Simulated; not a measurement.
All-electron atom: No XXXIV in [Xe] 4f14 5d1.

Calculated with a radial shooting solver on a logarithmic mesh with Libxc functionals: scalar-relativistic Kohn-Sham, PBE, spin-unpolarised, spherical densities, point nucleus.

Energy parts (eV):
total: -982549.16
kinetic: 1226202.14
electron-nucleus: -2479400.33
Hartree: 285056.73
exchange-correlation: -14407.70

Orbitals (lengths in bohr, moments of r in powers of bohr; <r^-3> diverges for s and p1/2):
orbital  occ.  eigenvalue (eV)  <r^-3>
1s          2        -151507.1       -
2s          2        -30346.88       -
2p          6        -24285.32   74870
3s          2        -8649.188       -
3p          6        -7005.997   18990
3d         10        -5825.216    1892
4s          2        -3038.656       -
4p          6        -2500.330    5368
4d         10        -2047.242   501.6
4f         14        -1599.576   118.2
5s          2        -1391.176       -
5p          6        -1196.779    1729
5d          1        -1016.758   158.4

The highest occupied level is 5d at -1016.8 eV. Summed over all electrons, <r^2> = 6.642 bohr^2, which gives a Langevin (diamagnetic) susceptibility term of -5.26 x 10^-6 cm^3/mol. The density falls to 0.001 e/bohr^3 at r = 1.35 bohr.

Timing: the calculation behind this needed 0.15 s (wall time) on one thread (processor not recorded).
